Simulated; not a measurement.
The numbers below are computed, except where a source is named.
Species: Db4+. Configuration: [Hg] 5f14 6p5 6d1 6f1 (not the ground configuration).

Level of theory: scalar-relativistic Kohn-Sham, SOGGA, spin-polarised, spherical densities, finite nucleus; open shells are filled with parallel spins first (spin-orbit coupling, left out, can overturn this in heavy ions); Fermi nuclear charge, rms radius 5.96 fm (estimated from 0.836 A^(1/3) + 0.57 fm) (a radial shooting solver on a logarithmic mesh with Libxc functionals).

Energy parts (hartree):
part                        energy
total                  -39433.3090
kinetic                 49625.4426
electron-nucleus      -102637.1105
Hartree                 14170.4601
exchange-correlation     -592.1011

Orbitals (lengths in bohr, moments of r in powers of bohr; r(90%) holds 90 % of the orbital's charge):
| orbital | occ. | eigenvalue (hartree) | <r^4> | r(90%) | <1/r> |
|---|---|---|---|---|---|
| 1s up | 1 | -5939.684 | 9.324e-08 | 0.0208 | 159.6 |
| 1s down | 1 | -5939.682 | 9.324e-08 | 0.0208 | 159.6 |
| 2s up | 1 | -1173.686 | 0.00001186 | 0.0730 | 37.72 |
| 2s down | 1 | -1173.684 | 0.00001186 | 0.0730 | 37.72 |
| 2p up | 3 | -920.4918 | 0.00001276 | 0.0743 | 28.72 |
| 2p down | 3 | -920.4890 | 0.00001276 | 0.0743 | 28.72 |
| 3s up | 1 | -309.7777 | 0.0004183 | 0.177 | 13.66 |
| 3s down | 1 | -309.7759 | 0.0004183 | 0.177 | 13.66 |
| 3p up | 3 | -241.4778 | 0.0005658 | 0.192 | 11.19 |
| 3p down | 3 | -241.4759 | 0.0005658 | 0.192 | 11.19 |
| 3d up | 5 | -194.0740 | 0.0004479 | 0.181 | 10.19 |
| 3d down | 5 | -194.0718 | 0.0004479 | 0.181 | 10.19 |
| 4s up | 1 | -86.20059 | 0.007952 | 0.368 | 5.989 |
| 4s down | 1 | -86.19761 | 0.007951 | 0.368 | 5.989 |
| 4p up | 3 | -64.02551 | 0.01205 | 0.409 | 5.038 |
| 4p down | 3 | -64.02249 | 0.01205 | 0.409 | 5.038 |
| 4d up | 5 | -45.96194 | 0.01470 | 0.431 | 4.531 |
| 4d down | 5 | -45.95862 | 0.01470 | 0.431 | 4.531 |
| 4f up | 7 | -28.29181 | 0.01414 | 0.428 | 4.186 |
| 4f down | 7 | -28.28861 | 0.01414 | 0.428 | 4.186 |
| 5s up | 1 | -21.99429 | 0.1227 | 0.725 | 2.805 |
| 5s down | 1 | -21.98758 | 0.1227 | 0.725 | 2.805 |
| 5p up | 3 | -14.76283 | 0.2153 | 0.836 | 2.346 |
| 5p down | 3 | -14.75666 | 0.2151 | 0.836 | 2.346 |
| 5d up | 5 | -8.41570 | 0.3969 | 0.977 | 1.983 |
| 5d down | 5 | -8.40783 | 0.3949 | 0.976 | 1.984 |
| 5f up | 7 | -2.61410 | 1.566 | 1.37 | 1.477 |
| 5f down | 7 | -2.59300 | 1.505 | 1.36 | 1.485 |
| 6s up | 1 | -4.82995 | 2.581 | 1.56 | 1.216 |
| 6s down | 1 | -4.79081 | 2.537 | 1.55 | 1.223 |
| 6p up | 3 | -3.05726 | 6.236 | 1.94 | 0.9499 |
| 6p down | 2 | -2.99777 | 6.118 | 1.94 | 0.9563 |
| 6d up | 1 | -1.60704 | 23.49 | 2.73 | 0.6750 |
| 6d down | 0 | -1.53203 | 23.17 | 2.72 | 0.6781 |
| 6f up | 1 | -0.71308 | 246.4 | 4.93 | 0.3631 |

The highest occupied level is 6f up at -19.404 eV. The configuration is held as typed, so some empty levels lie below it. The spin density at the nucleus is -75.96 e/bohr^3 (1s -5.49, 2s 0.27, 3s 2.25, 4s 1.45, 5s 2.55, 6s -76.98). The density falls to 0.001 e/bohr^3 at r = 4.24 bohr. Spin moment in Bohr magnetons: 3. Summed over all electrons, <r^2> = 54.12 bohr^2, which gives a Langevin (diamagnetic) susceptibility term of -42.9 x 10^-6 cm^3/mol.

Run time: the calculation behind this needed 0.54 s (wall time) on one thread (processor not recorded).
